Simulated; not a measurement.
Program: an electronic-structure code. Geometries: PBE0-D4/def2-TZVP. ΔE: electronic, gas phase. CCSD(T)/CBS is the MP2 limit (def2-TZVPP, def2-QZVPP) plus CCSD(T) − MP2 in def2-TZVPP, frozen cores. Functionals use def2-TZVPP. B3LYP here is the variant with VWN-RPA as its local correlation; programs differ in this. For Ge outer-core shells are correlated without core-valence functions, which leaves a few kJ/mol of doubt a bond. Scalar relativity is left out up to krypton. One conformer a species, not always the lowest. Close contacts that the SMILES don't draw, and that count in the energies: S···Al 2.53 Å in `F[SiH]([AlH2])S`.

Reaction (redistribution): `F[SiH]([AlH2])S` + `F[Si](F)(F)[GeH3]` → `F[SiH](S)[GeH3]` + `F[Si](F)(F)[AlH2]`

```csv
level,ΔE (kJ/mol),difference from CCSD(T)/CBS
PBE-D4,11.0,12.4
r2SCAN-D4,10.6,12.0
PBE0-D4,6.7,8.1
B3LYP-D4,-1.8,-0.4
ωB97X-V,-2.1,-0.7
ωB97M-V,5.1,6.5
B2PLYP,-3.2,-1.8
PBE,9.6,11.0
r2SCAN,10.4,11.8
PBE0,5.6,7.0
B3LYP,-4.2,-2.8
HF/def2-TZVPP,-22.8,-21.4
MP2/def2-TZVPP,0.2,1.6
SCS-MP2/def2-TZVPP,-4.1,-2.7
CCSD/def2-TZVPP,-4.1,-2.7
CCSD(T)/def2-TZVPP,0.1,1.5
HF/def2-QZVPP,-23.1,-21.7
MP2/def2-QZVPP,-0.8,0.6
SCS-MP2/def2-QZVPP,-5.3,-3.9
HF/CBS(def2),-23.2,-21.8
MP2/CBS(def2),-1.3,0.1
CCSD/CBS(def2),-5.6,-4.2
CCSD(T)/CBS,-1.4,0
```

Largest T1 diagnostic among the species: 0.013.

From PBE to PBE0 (25 % exact exchange), in def2-TZVPP and without D4, ΔE moves by −3.9 kJ/mol. In def2-TZVPP, CCSD(T) changes the Hartree–Fock value by +22.9 kJ/mol (the triples alone add +4.2 kJ/mol) and MP2 changes it by +23.0 kJ/mol.

CCSD(T)/CBS has its own doubt, a few kJ/mol and more with outer-core shells, so smaller differences from it don't rank the levels.

Wall-clock times of runs on species here (7 to 9 atoms): PBE-D4/def2-TZVPP single point (4 runs), 2.2 to 3 s each; B3LYP-D4/def2-TZVPP single point (4 runs), 4.1 to 5.5 s each; wB97X-V/def2-TZVPP single point (4 runs), 7.5 to 11 s each; wB97M-V/def2-TZVPP single point (4 runs), 11 to 15 s each; PBE0-D4/def2-TZVP relaxation (4 runs), 21 to 40 s each; CCSD(T)/def2-TZVPP single point (4 runs), 60 s to 3 min each. They ran on 2 to 4 threads of Arm Neoverse V1 or Arm Neoverse V2. The hosts were shared, and the program was a development build.
